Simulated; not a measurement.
Reaction (ligand exchange at the Si–N bond): `N[SiH2]F` + `C=N` → `C=N[SiH2]F` + NH₃

Program: an electronic-structure code. Geometries: PBE0-D4/def2-TZVP. ΔE: electronic, gas phase. CCSD(T)/CBS adds triple-zeta CCSD(T) − MP2 to the extrapolated MP2 energy (def2 sets, frozen cores). This one scheme is used for every species. DFT in def2-TZVPP. B3LYP here is the variant with VWN-RPA as its local correlation; programs differ in this. HSE06 is defined as in plane-wave codes. One conformer a species, not always the lowest.

`N[SiH2]F`:

```xyz
7

N     0.309   -0.338   -0.942
Si   -0.079    0.244    0.602
F    -1.617    0.057    1.021
H     0.435   -1.320   -1.125
H     0.075    0.171   -1.778
H     0.171    1.702    0.625
H     0.706   -0.518    1.597
```

`C=N`:

Cartesian coordinates in Å:
```
C 0.304 0.136 0.203
N -0.609 -0.705 -0.018
H 0.493 1.031 -0.402
H 0.966 -0.018 1.057
H -1.154 -0.444 -0.841
```

`C=N[SiH2]F`:

```xyz
8

C     0.327   -1.223    0.864
N     0.377   -0.672   -0.264
Si   -0.195    0.869   -0.755
F    -0.888    1.698    0.430
H    -0.121   -0.761    1.755
H     0.745   -2.226    1.008
H     0.966    1.653   -1.229
H    -1.210    0.662   -1.809
```

NH₃:

```xyz
4

N    -0.153   -0.061   -0.229
H    -0.628    0.598    0.375
H     0.040   -0.886    0.325
H     0.741    0.350   -0.471
```

```
             level  ΔE (kJ/mol)  difference from CCSD(T)/CBS
         revPBE-D4         14.1                         -5.2
           BLYP-D4         13.8                         -5.5
         r2SCAN-D4         16.5                         -2.8
           PBE0-D4         17.4                         -1.9
           ωB97M-V         19.6                          0.3
            B2PLYP         18.5                         -0.8
          PBE-QIDH         19.3                          0.0
            revPBE         16.8                         -2.5
              BLYP         17.0                         -2.3
              PBE0         18.9                         -0.4
             B3LYP         18.4                         -0.9
             HSE06         18.7                         -0.6
             BHLYP         19.7                          0.4
SCS-MP2/def2-TZVPP         19.2                         -0.1
CCSD(T)/def2-TZVPP         20.1                          0.8
    CCSD/CBS(def2)         20.1                          0.8
       CCSD(T)/CBS         19.3                            0
```

Largest T1 diagnostic among the species: 0.013.

At CCSD(T), def2-SVP lies +3.7 kJ/mol from the extrapolated value and def2-TZVPP +0.9 kJ/mol. Leaving LDA and LC-ωPBE aside and taking each functional with its dispersion term where it has one, the values spread over 5.8 kJ/mol, from BLYP-D4 to ωB97M-V.

CCSD(T)/CBS has its own doubt, a few kJ/mol and more with outer-core shells, so smaller differences from it don't rank the levels.

Wall-clock times of runs on species here (4 to 8 atoms): CCSD(T)/def2-SVP single point (4 runs), 0.51 to 1.8 s each; revPBE-D4/def2-TZVPP single point (4 runs), 0.56 to 1.6 s each; LC-wPBE/def2-TZVPP single point (2 runs), 0.75 to 1.9 s each; B97M-V/def2-TZVPP single point (4 runs), 1.2 to 7.5 s each; PBE0-D4/def2-TZVP relaxation (4 runs), 2.4 to 21 s each; PBE0-D4/def2-TZVP vibrational analysis (4 runs), 7.5 to 81 s each. They ran on 2 threads of AMD EPYC 7R13 or Arm Neoverse V2 (where recorded). Some hosts were shared with other jobs. The program was a development build.
